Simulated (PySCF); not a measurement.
Compound: C6H4F4.
Geometry (GFN2-xTB, Å), atoms numbered from 1 in this order:
```
atom  x, y, z in Å
F1     3.637   -0.593    0.521
C2     2.361   -0.426    0.833
F3     2.187   -0.496    2.138
C4     1.397   -0.219   -0.060
F5     1.737   -0.174   -1.365
C6    -0.051   -0.020    0.188
F7    -0.344   -0.085    1.524
C8    -0.820    0.926   -0.680
C9    -2.171    0.350   -0.387
C10   -1.043   -0.544   -0.802
H11   -0.484    1.704   -1.330
H12   -2.949    0.528   -1.116
H13   -2.519    0.320    0.637
H14   -0.938   -1.273   -1.576
```

The closed-shell SCF was solved with PySCF and density fitting under several settings on one GFN2-xTB geometry (grid level 2 and gas phase unless stated).

```csv
settings,basis functions,SCF cycles,E (Eh),HOMO (eV),LUMO (eV),dipole (D)
PBE0/pcSseg-1,190,14,-629.5837,-7.34,0.10,2.38
PBE0/def2-SVPD,244,14,-629.2115,-7.43,0.00,2.56
```

Question: Estimate the rows for these settings: (1) wB97X/6-31G*, start guess vsap; (2) HSE06/MINI; (3) mPW1PW91/pcSseg-1, IEF-PCM chloroform, damping 0.3 at the start, DIIS from the seventh cycle.

Answer: 
```csv
settings,basis functions,SCF cycles,E (Eh),HOMO (eV),LUMO (eV),dipole (D)
"wB97X/6-31G*, start guess vsap",148,11,-630.1304,-9.19,2.80,2.13
HSE06/MINI,54,13,-625.1909,-8.25,-2.19,1.56
"mPW1PW91/pcSseg-1, IEF-PCM chloroform, damping 0.3 at the start, DIIS from the seventh cycle",190,14,-630.0822,-7.34,0.11,2.85
```

Question: Over all rows, what range does the HOMO–LUMO gap span?

Answer: From 6.06 eV (HSE06/MINI) to 11.99 eV (wB97X/6-31G*, start guess vsap). The functional of the narrowest has 25 % exact exchange at short range alone, that of the widest range-separated exact exchange.

Question: Compare two rows with the functional PBE0: PBE0/pcSseg-1 and PBE0/def2-SVPD. Which energy is lower, and by how much?

Answer: PBE0/pcSseg-1 (190 functions) lies 0.3722 Eh or 234 kcal/mol below PBE0/def2-SVPD (244 functions). The smaller set gives the lower energy; the two sets aren't nested, so the variational bound doesn't order them by size.

Whole jobs, the steps after the SCF included, on one thread, Arm Neoverse V2 (aarch64), no GPU (shared host):

```csv
settings,work after the SCF,wall time,peak memory
PBE0/pcSseg-1,"shieldings, ring-centre shieldings, charges and field gradients",23 s,0.85 GiB
PBE0/def2-SVPD,"6 singlets by full TDDFT, 2 Tamm–Dancoff triplets, polarisability",44 s,1.0 GiB
"wB97X/6-31G*, start guess vsap","shieldings, ring-centre shieldings",21 s,0.82 GiB
HSE06/MINI,"shieldings, ring-centre shieldings",9.7 s,0.45 GiB
"mPW1PW91/pcSseg-1, IEF-PCM chloroform, damping 0.3 at the start, DIIS from the seventh cycle","shieldings, ring-centre shieldings",26 s,0.98 GiB
```

Cycle counts include a coarse-grid stage where the run had one. All basis functions are spherical, in the Pople sets too. One conformer (not necessarily the lowest) at the GFN2-xTB geometry, without vibrations or thermal averaging.
